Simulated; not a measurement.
A set of 12 reactions (group exchange), with CCSD(T)/CBS values in kJ/mol:

```json
{"reaction": "`C#C[SiH](Cl)Cl` + SiH₄ → `C#C[SiH]([SiH3])Cl` + HCl", "ΔE": "97.7"}
{"reaction": "`CBCl` + `[CH3][Zn][F]` → `[F][Zn][CH2]BCl` + CH₄", "ΔE": "-34.5"}
{"reaction": "`Cl[CH2][AlH][Cl]` + `C[SiH3]` → `C[SiH2][AlH][CH2]Cl` + HCl", "ΔE": "164.6"}
{"reaction": "`F[SiH](F)[CH2][GeH3]` + `N=CF` → `N=[C](F)[GeH3]` + `C[SiH](F)F`", "ΔE": "9.8"}
{"reaction": "`CB(S)Br` + `N=C(Cl)CO` → `CB(Cl)Br` + `N=C(S)CO`", "ΔE": "-9.3"}
{"reaction": "`[SiH3][SiH2]S` + `C=C[SiH3]` → `C=C[SiH2][SiH2]S` + SiH₄", "ΔE": "-4.9"}
{"reaction": "`NC(F)[B](F)[AlH2]` + SiH₄ → `F[B]([AlH2])[SiH3]` + `NCF`", "ΔE": "62.9"}
{"reaction": "`CCO[SiH3]` + `F[CH](F)[GeH3]` → `F[CH](F)[GeH2][SiH3]` + `CCO`", "ΔE": "67.5"}
{"reaction": "`CB([SiH3])CCl` + `CCF` → `FCCCCl` + `CB[SiH3]`", "ΔE": "45.3"}
{"reaction": "`F[SiH2]BC[SiH3]` + `[SnH4]` → `F[SiH2][BH][SnH3]` + `C[SiH3]`", "ΔE": "16.6"}
{"reaction": "GeH₄ + `BN(C)CN` → `B[N](C)[GeH3]` + CH₃NH₂", "ΔE": "-40.8"}
{"reaction": "`C[SiH2]BO` + `BC` → `BC[SiH2]BO` + CH₄", "ΔE": "-25.1"}
```

Program: an electronic-structure code. Geometries: PBE0-D4/def2-TZVP. ΔE: electronic, gas phase. CBS: MP2 limit from def2 TZ/QZ plus the TZ coupled-cluster correction, frozen cores. This one scheme is used for every species. Functionals use def2-TZVPP. B3LYP here is the variant with VWN-RPA as its local correlation; programs differ in this. def2 core potentials past Kr. For Br, Ge, Sn outer-core shells are correlated without core-valence functions, which leaves a few kJ/mol of doubt a bond. Scalar relativity is left out up to krypton. Each species was taken in one conformer, which may not be the lowest. Close contacts that the SMILES don't draw, and that count in the energies: Al···Cl 2.46 Å in `Cl[CH2][AlH][Cl]`; Cl···Al 2.46 Å in `C[SiH2][AlH][CH2]Cl`; Al···N 2.15 Å in `NC(F)[B](F)[AlH2]`; Cl···B 2.32 Å in `CB([SiH3])CCl`.

Task: Give the mean, mean absolute and largest difference (level minus CCSD(T)/CBS, kJ/mol) for: PBE0-D4, B3LYP-D4, ωB97X-V, ωB97M-V, B2PLYP, PBE, PBE0, B3LYP, MP2/def2-TZVPP, SCS-MP2/def2-TZVPP, CCSD/def2-TZVPP, HF/CBS(def2), MP2/CBS(def2), CCSD/CBS(def2). (Estimate.)

Result: The calculation gave: 
```csv
level,mean,mean absolute,largest
PBE0-D4,-1.6,5.9,-13.6
B3LYP-D4,0.1,3.0,-8.1
ωB97X-V,1.4,2.9,7.9
ωB97M-V,3.2,3.8,10.5
B2PLYP,1.6,3.8,7.3
PBE,-3.2,8.7,-18.5
PBE0,-1.1,5.6,-13.0
B3LYP,0.7,5.3,-14.2
MP2/def2-TZVPP,2.5,4.4,8.4
SCS-MP2/def2-TZVPP,2.6,4.0,10.2
CCSD/def2-TZVPP,0.8,1.6,4.2
HF/CBS(def2),5.3,11.7,26.8
MP2/CBS(def2),2.1,4.1,10.0
CCSD/CBS(def2),0.5,2.1,-4.2
```

The largest T1 diagnostic in the set is 0.016, for `[CH3][Zn][F]` (customary mark 0.02).

CCSD(T)/CBS is a level of theory with its own doubt, and the functionals carry their triple-zeta basis error, so these figures describe this set and don't rank the functionals.

Wall-clock times of runs on species here (2 to 14 atoms): PBE0-D4/def2-TZVPP single point (43 runs), 0.2 to 8 s each on 2 to 4 threads; B3LYP-D4/def2-TZVPP single point (43 runs), 0.25 to 13 s each on 2 to 4 threads; wB97X-V/def2-TZVPP single point (43 runs), 0.6 to 18 s each on 2 to 4 threads; wB97M-V/def2-TZVPP single point (43 runs), 0.8 to 27 s each on 2 to 4 threads; CCSD(T)/def2-TZVPP single point (41 runs), 0.25 s to 7.1 min each on 2 to 4 threads, plus one NVIDIA H100 GPU for 6 of the runs; PBE0-D4/def2-TZVP vibrational analysis (32 runs), 1.5 s to 4.8 min each on 2 to 4 threads, plus one NVIDIA H100 GPU for 2 of the runs. They ran on various AMD EPYC, Arm Neoverse and Intel Xeon processors (where recorded). Some hosts and some GPUs were shared, and the program was a development build.
